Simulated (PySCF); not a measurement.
# Shifts of the heteroatoms

Bonds (- single, = double, # triple, : aromatic): C1=N2, N2-C3, C3-O4, O4-C5, C5-Si6, C3-C7, C7-Si8, Si8-C9, C9-C3. C1 carries H10, H11; C5 carries H12, H13; Si6 carries H14, H15, H16; C7 carries H17, H18; Si8 carries H19, H20; C9 carries H21, H22. H10 is cis to C3; H11 is trans to C3.

Theory: σ from GIAO-PBE0/pcSseg-1, geometry from GFN2-xTB, in PySCF (gas phase, a single conformation, relativity neglected, equivalent nuclei averaged).

(1) Where does $^{29}$Si resonate?

(2) Predict the $^{15}$N NMR data.

(3) Where does $^{17}$O resonate?

Answers

(1) 
```csv
atoms,environment,σ (ppm),δ (ppm)
Si8,"silicon bonded to 2 C, 2 H, in a 4-membered ring",410.0,-57.0
Si6,"silicon bonded to C, 3 H",443.5,-84.6
```

Shieldings were converted by a linear fit to measured shifts: $^{29}$Si: δ = 279.94 − 0.822σ (rms 8.9 ppm, 72 shifts, 25.8 ppm with the 6 outliers that the fit left out vs TMS, solution or neat liquid). Occasional misses reach two or three times the rms, and more in compound classes unlike the fitted ones.

On a 300 MHz spectrometer $^{29}$Si resonates near 59.6 MHz, so 1 ppm is 59.6 Hz.

(2) 
```csv
atoms,environment,σ (ppm),δ (ppm)
N2,imine nitrogen,-150.3,-9.6
```

Shieldings were converted by a linear fit to measured shifts: $^{15}$N (scatter 6.3 ppm rms vs CH3NO2, solution or neat liquid). Occasional misses reach two or three times the rms, and more in compound classes unlike the fitted ones.

On a 600 MHz spectrometer $^{15}$N resonates near 60.8 MHz, so 1 ppm is 60.8 Hz.

(3) 
```tsv
atoms	environment	σ (ppm)	δ (ppm)
O4	ether oxygen	245.9	42.7
```

Shieldings were converted by a linear fit to measured shifts: $^{17}$O: δ = 266.70 − 0.911σ (rms 10.7 ppm, 155 shifts, 12.2 ppm with the 3 outliers that the fit left out vs liquid water, solution or neat liquid). Occasional misses reach two or three times the rms, and more in compound classes unlike the fitted ones.

On a 300 MHz spectrometer $^{17}$O resonates near 40.7 MHz, so 1 ppm is 40.7 Hz.

Time and hardware: the PBE0/pcSseg-1 NMR shielding run behind this (22 atoms in its input) needed 2 min (wall time) on one thread of Arm Neoverse N1, with a peak memory of 1.1 GiB. The host was shared with other jobs.
